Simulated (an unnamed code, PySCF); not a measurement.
In(H)(Cl)2(HOMe) (CH5Cl2InO), SMILES CO.[Cl][InH][Cl] (of its parts, which are bonded in the computed structure), neutral, multiplicity 1. Atoms are numbered in the order given.

```xyz
10

In    -0.5397     0.2877     0.2123
H     -2.0848     0.6102     0.8539
Cl     1.4741     0.8475     1.3180
Cl    -0.1549    -0.0057    -2.1276
C      0.8365    -2.6153     1.0365
O     -0.1457    -1.9857     0.2200
H      0.9467    -3.6695     0.7428
H      0.4759    -2.5729     2.0717
H      1.8037    -2.0940     0.9781
H      0.0876    -2.0627    -0.7219
```
Charge 0, spin multiplicity 1.

Geometry optimised at PBE0-D3(BJ)/def2-SVP. The def2 effective core potentials stand for the cores of In; spin–orbit coupling is left out.

Two levels are set side by side: PBE-D3(BJ)/def2-SVP (unnamed code) and PBE0-D3(BJ)/def2-SVP (unnamed code). Each level has its own optimised geometry; the coordinates shown are those of the second. Frequencies come from the Hessian of PySCF at each geometry. Differences are taken from unrounded values.

```tsv
quantity	PBE0-D3(BJ)
mean bond length (Å)	1.607
bond In1–Cl3 (Å)	2.365
bond In1–Cl4 (Å)	2.389
bond In1–O6 (Å)	2.307
bond C5–O6 (Å)	1.424
bond In1–H2 (Å)	1.704
bond C5–H7 (Å)	1.100
bond C5–H8 (Å)	1.097
bond C5–H9 (Å)	1.100
bond O6–H10 (Å)	0.973
highest harmonic wavenumber (cm⁻¹)	3727
mean harmonic wavenumber (cm⁻¹)	1143
zero-point energy (kcal/mol)	39.23
```

**Question.** What does PBE-D3(BJ) give, and how far is it from PBE0-D3(BJ)? (Estimate from the structure and the level; the computed values follow.)

**Answer.** 
| quantity | PBE-D3(BJ) | PBE-D3(BJ) minus PBE0-D3(BJ) |
|---|---|---|
| mean bond length (Å) | 1.624 | 0.017 |
| bond In1–Cl3 (Å) | 2.383 | 0.018 |
| bond In1–Cl4 (Å) | 2.418 | 0.029 |
| bond In1–O6 (Å) | 2.342 | 0.035 |
| bond C5–O6 (Å) | 1.440 | 0.016 |
| bond In1–H2 (Å) | 1.716 | 0.013 |
| bond C5–H7 (Å) | 1.109 | 0.009 |
| bond C5–H8 (Å) | 1.106 | 0.009 |
| bond C5–H9 (Å) | 1.110 | 0.009 |
| bond O6–H10 (Å) | 0.989 | 0.016 |
| highest harmonic wavenumber (cm⁻¹) | 3475 | -252 |
| mean harmonic wavenumber (cm⁻¹) | 1101 | -43 |
| zero-point energy (kcal/mol) | 37.77 | -1.46 |

Exact exchange shortens and stiffens bonds; PBE has none. Differences between two approximate levels are no errors against the true value.
